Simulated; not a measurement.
Reactions of CH7BOSSi, SMILES `CS[SiH2]BO`.

Program: an electronic-structure code. Geometries: PBE0-D4/def2-TZVP. ΔE: electronic, gas phase. CCSD(T)/CBS is the MP2 limit (def2-TZVPP, def2-QZVPP) plus CCSD(T) − MP2 in def2-TZVPP, frozen cores. This one scheme is used for every species. Each species was taken in one conformer, which may not be the lowest.

```json
{"reaction": "`CS[SiH2]BO` + BH₃ → `B[SiH2]BO` + CH₃SH", "CCSD(T)/CBS(def2) (eV)": "0.68"}
{"reaction": "`CS[SiH2]BO` + `[SiH3][SiH2]OBCl` → `OBO[SiH2][SiH3]` + `CS[SiH2]BCl`", "CCSD(T)/CBS(def2) (eV)": "-0.07"}
{"reaction": "`CS[SiH2]BO` + CH₃OH → `CO[SiH2]SC` + `BO`", "CCSD(T)/CBS(def2) (eV)": "-1.33"}
{"reaction": "`CS[SiH2]BO` → `BO` + `CS[SiH]`", "CCSD(T)/CBS(def2) (eV)": "1.35"}
{"reaction": "`CS[SiH2]BO` + `OCC[SiH2]S` → `OBCCO` + `CS[SiH2][SiH2]S`", "CCSD(T)/CBS(def2) (eV)": "?"}
{"reaction": "`CS[SiH2]BO` → `CSBO` + `[SiH2]`", "CCSD(T)/CBS(def2) (eV)": "?"}
{"reaction": "`CS[SiH2]BO` + `BCC(N)F` → `BC[SiH2]BO` + `CSC(N)F`", "CCSD(T)/CBS(def2) (eV)": "?"}
{"reaction": "`CS[SiH2]BO` + `F[SiH3]` → `OB[SiH2][SiH2]F` + CH₃SH", "CCSD(T)/CBS(def2) (eV)": "0.53"}
{"reaction": "`CS[SiH2]BO` + CH₃OH → `CO[SiH2]BO` + CH₃SH", "CCSD(T)/CBS(def2) (eV)": "-0.40"}
{"reaction": "`CS[SiH2]BO` + `[CH3][AlH][SiH3]` → `[CH3][Al]([SiH3])[BH]O` + `CS[SiH3]`", "CCSD(T)/CBS(def2) (eV)": "0.15"}
```

Q: Fill in the missing values. (An estimate is asked.)

A: The calculation gave: `CS[SiH2]BO` + `OCC[SiH2]S` → `OBCCO` + `CS[SiH2][SiH2]S`: -0.34 eV; `CS[SiH2]BO` → `CSBO` + `[SiH2]`: +2.00 eV; `CS[SiH2]BO` + `BCC(N)F` → `BC[SiH2]BO` + `CSC(N)F`: +0.51 eV.

Largest T1 diagnostic: 0.016, for `B[SiH2]BO`.

Wall-clock times of runs on species here (3 to 13 atoms): PBE0-D4/def2-TZVPP single point (25 runs), 0.25 to 12 s each on 2 to 4 threads, plus one NVIDIA H100 GPU for one of the runs; CCSD(T)/def2-TZVPP single point (25 runs), 0.35 s to 15 min each on 2 to 4 threads, plus one NVIDIA H100 GPU for one of the runs. They ran on various AMD EPYC, Arm Neoverse and Intel Xeon processors (where recorded). Some hosts and some GPUs were shared, and the program was a development build.
